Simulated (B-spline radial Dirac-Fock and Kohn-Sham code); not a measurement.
# Binding energies of Cf⁴⁷⁺ at several levels of theory

System: californium as Cf⁴⁷⁺, [Kr] 4d10 4f5.

The density-functional columns are spherical, spin-unpolarised Dirac-Kohn-Sham results without Breit or QED terms: −ε is minus the orbital energy of the initial state and ΔSCF the difference of two total energies. The reference in the last column comes from relaxed Dirac-Fock hole states (ΔSCF) with Breit and QED corrections and a finite nucleus. All numbers are from a radial atomic solver, in eV; a selection of levels is shown. For the 1s level of heavy atoms much of the gap between ΔSCF and the reference is the Breit and QED part, -922.1 eV here; for other levels the error of the functional can be larger.

```csv
level,LDA −ε,LDA ΔSCF,Dirac-Fock
1s,137120.8,138007.7,137081.0
2s,27941.7,28137.0,28153.1
2p1/2,27118.6,27368.5,27243.3
2p3/2,21855.7,22047.8,22039.1
3s,8718.0,8793.8,8860.0
3p1/2,8336.9,8418.0,8450.6
3p3/2,7090.6,7161.4,7206.0
3d3/2,6490.4,6572.4,6580.1
3d5/2,6246.3,6325.1,6339.6
4s,3652.9,3693.2,3729.9
4p1/2,3477.9,3518.7,3541.0
4p3/2,3100.5,3137.6,3164.1
4d3/2,2826.4,2864.7,2868.9
4d5/2,2754.3,2791.6,2797.7
4f,2401.2,2441.9,2439.2
```

Values without a named source are computed, but for edge energies of neutral atoms, which are taken from tables.
